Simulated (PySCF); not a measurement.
## TDDFT excited states: C7H16O

Compound: C7H16O.
Numbering: `[CH3:1][CH:2]([CH3:3])[C@@H:4]([CH3:5])[C@@H:6]([CH3:7])[OH:8]` (hydrogens: H9, H10, H11 on C1; H12 on C2; H13, H14, H15 on C3; H16 on C4; H17, H18, H19 on C5; H20 on C6; H21, H22, H23 on C7; H24 on O8)

Structure used (PBE0-D3(BJ)/def2-SVP), in Å, numbered top down from 1:
```xyz
24
C7H16O angstrom
C     -1.9030   -1.0529    0.8661
C     -1.3336   -0.2052   -0.2678
C     -1.8120    1.2397   -0.1512
C      0.1973   -0.3663   -0.4020
C      0.7159    0.2380   -1.7036
C      0.9956    0.1308    0.8200
C      2.3985   -0.4563    0.8917
O      1.0377    1.5387    0.9106
H     -1.5807   -2.1039    0.7897
H     -1.5944   -0.6771    1.8549
H     -3.0037   -1.0382    0.8483
H     -1.7497   -0.6140   -1.2082
H     -1.4736    1.8566   -0.9972
H     -2.9128    1.2768   -0.1391
H     -1.4360    1.7123    0.7674
H      0.3779   -1.4558   -0.4540
H      1.7810    0.0145   -1.8692
H      0.1618   -0.1615   -2.5665
H      0.5921    1.3327   -1.7247
H      0.4572   -0.1880    1.7271
H      2.9172   -0.0703    1.7812
H      2.9981   -0.1817    0.0079
H      2.3743   -1.5550    0.9506
H      1.5251    1.8686    0.1480
```

The calculation used TDDFT PBE0/def2-SVPD, vertical, gas phase, core orbitals frozen in the response (PySCF 2.14.0, density-fitted response routines).

```tsv
state	E (eV)	ν̃ (cm⁻¹)	f	main configurations (H = HOMO, L = LUMO)
S1	6.88	55500	0.0088	H→L (91%)
S2	7.51	60610	0.0005	H→L+1 (86%)
S3	7.89	63600	0.025	H→L+2 (94%)
S4	7.94	64070	0.025	H→L+3 (86%)
S5	7.99	64410	0.0095	H-1→L (94%)
S6	8.35	67380	0.0048	H-2→L (43%), H→L+4 (43%)
S7	8.41	67870	0.0020	H-2→L (50%), H→L+4 (41%)
S8	8.51	68650	0.0011	H-1→L+1 (51%), H-3→L (37%)
S9	8.59	69290	0.031	H-3→L (51%), H-1→L+1 (42%)
S10	8.68	70030	0.022	H→L+5 (71%), H→L+7 (16%)
```

Triplets, Tamm–Dancoff:

| state | E (eV) | λ (nm) | main configurations (H = HOMO, L = LUMO) |
| --- | --- | --- | --- |
| T1 | 6.67 | 186.0 | H→L (82%) |
| T2 | 7.40 | 167.5 | H→L+1 (75%), H→L (11%) |
| T3 | 7.74 | 160.3 | H→L+2 (72%), H→L+3 (13%) |
| T4 | 7.82 | 158.5 | H-1→L (84%), H→L+2 (8%) |

The lowest singlet lies at 6.88 eV (180 nm, vacuum ultraviolet) and is weak; its leading configuration is HOMO→LUMO (91%). The strongest level in the table is S9 at 8.59 eV (144 nm, f = 0.031). Löwdin shares by element: HOMO oxygen 47%, carbon 30% or more (atoms not listed hold the other 23%); LUMO carbon 22% or more, oxygen 9%, hydrogen 7% or more (atoms not listed hold the other 62%). The listed states span 1.80 eV, and the widest gap between neighbours is 0.63 eV (S1 to S2). Orbital energies (eV): HOMO-3 -9.12, HOMO-2 -8.94, HOMO-1 -8.58, HOMO -7.59, LUMO 0.48, LUMO+1 1.02, LUMO+2 1.27. Weighted by f, the mean energy of these states is 8.17 eV. The vertical ionisation energy (ΔSCF) is 9.48 eV, 0.80 eV above S10. Singlets were solved by full linear response, triplets in the Tamm–Dancoff approximation.

Time: 5.4 min of wall time. Hardware: one thread of an x86-64 server, shared host.

One conformer stands for the species.
